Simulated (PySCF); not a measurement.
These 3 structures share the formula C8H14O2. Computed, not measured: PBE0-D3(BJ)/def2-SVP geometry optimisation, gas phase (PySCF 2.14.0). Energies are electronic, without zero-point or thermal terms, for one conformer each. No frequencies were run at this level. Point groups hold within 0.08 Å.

Question: Order them by energy at this level, lowest first, and give relative energies in kcal/mol.
A. `[CH3:1][C@@H:2]1[CH2:3][CH2:4][CH2:5][CH2:6][C@@H:7]1[O:8][CH:9]=[O:10]` with C6–C7–O8–C9 86°, C7–O8–C9–O10 0°, C1–C2–C3–C4 180°, C2–C3–C4–C5 55°, C3–C4–C5–C6 -55°, C4–C5–C6–C7 54°
B. `[CH3:1][CH2:2]/[C:3]([CH3:4])=[C:5](/[CH3:6])[O:7][C:8]([CH3:9])=[O:10]` with C1–C2–C3–C4 75°, C3–C5–O7–C8 99°, C5–O7–C8–C9 180°
C. `[CH3:1][C:2](=[O:3])[O:4][CH:5]1[CH2:6][CH2:7][CH2:8][CH2:9][CH2:10]1` with C1–C2–O4–C5 180°, C2–O4–C5–C6 -154°, O4–C5–C6–C7 -177°, C5–C6–C7–C8 55°, C6–C7–C8–C9 -55°, C7–C8–C9–C10 55°

Answer: C (0.0), A (5.6), B (23.7).

As drawn, the highest has a C=C bond outside aromatic rings, which the lowest lacks.

| SMILES | E (Eh) | E rel (kcal/mol) | dipole (D) | point group | A, B, C (MHz) |
| --- | --- | --- | --- | --- | --- |
| CC(=O)OC1CCCCC1 | -462.91452 | 0.0 | 1.88 | C1 | 3095, 727.8, 654.0 |
| C[C@@H]1CCCC[C@@H]1OC=O | -462.90563 | 5.6 | 2.06 | C1 | 1902, 1111, 823.3 |
| CC/C(C)=C(/C)OC(C)=O | -462.87668 | 23.7 | 1.48 | C1 | 1762, 1007, 768.0 |

Run times: 3 timed runs behind this (PBE0-D3(BJ)/def2-SVP geometry optimisation; inputs of 24 atoms) took 99 s to 7.4 min of wall time each, on one thread (processor not recorded).
